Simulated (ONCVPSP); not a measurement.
# actinium (Ac), ONCV: configuration errors across variants

actinium (Ac), optimised norm-conserving Vanderbilt (ONCV), made with ONCVPSP 4.0.1 (LDA (Perdew-Zunger), fully relativistic). Core [Xe] 4f14 5d10, reference 6s2 6p6 6d2 7s1. Waves: 6s+7s: rc 2.75 bohr, ncon 5, nbas 9, qcut 4.3 1/bohr, 2 projectors; 6p: rc 2.35 bohr, ncon 4, nbas 7, qcut 5.7 1/bohr, 1 projector; 6d: rc 4.00 bohr, ncon 4, nbas 9, qcut 3.7 1/bohr, 1 projector; f scattering state at 0.15 Ha: rc 4.10 bohr, ncon 3, nbas 6, qcut 2.4 1/bohr, 2 projectors, debl 2.2 Ha. Local part: polynomial inside 1.75 bohr (lpopt 1, dvloc0 0 Ha). Core correction: polynomial model core, fcfact 0.55.

Open shells are filled in proportion to 2j + 1.

All-electron excitation energies from the reference (eV): (1) 6s2 6p6 6d1 7s2 -1.774; (2) 6s2 6p6 6d1 7s1 4.681; (3) 6s2 6p6 6d1 7s0 16.194; (4) 6s2 6p6 6d1 7s0 7p1 8.268.

3 further variants failed, have other tests or another functional or relativity, and are left out.

A true bound ghost makes a file unfit for plane-wave use even where its test errors are small: the radial tests pick states by their node count and pass the ghost by.

Errors AE − PS in meV (a dash: test not solved or not reliable):

| change | (1) | (2) | (3) | (4) | bound ghosts | GHOST(+) flags above zero |
| --- | --- | --- | --- | --- | --- | --- |
| base | -4.3 | -0.1 | +3.1 | +72 | f7/2 | s, f5/2 |
| local potential polynomial inside 1.50 bohr (lpopt 5, dvloc0 3 Ha) | -4.2 | 0.0 | +3.7 | +126 | f7/2 | s, p3/2, f5/2 |
| d: ncon 5, nbas 10 | -4.5 | -0.3 | +3.0 | +72 | f7/2 | s, f5/2 |

Q: Give the same row for: s: qcut 4; p: qcut 5.2; d: qcut 3.4; f: qcut 2.2.

A: -4.2, +0.4, +3.3, +83; bound ghosts: f7/2; GHOST(+) flags above zero: s, f5/2.

Cost: 4 timed runs behind this took 10 to 11 s of wall time each, on one thread (processor not recorded).
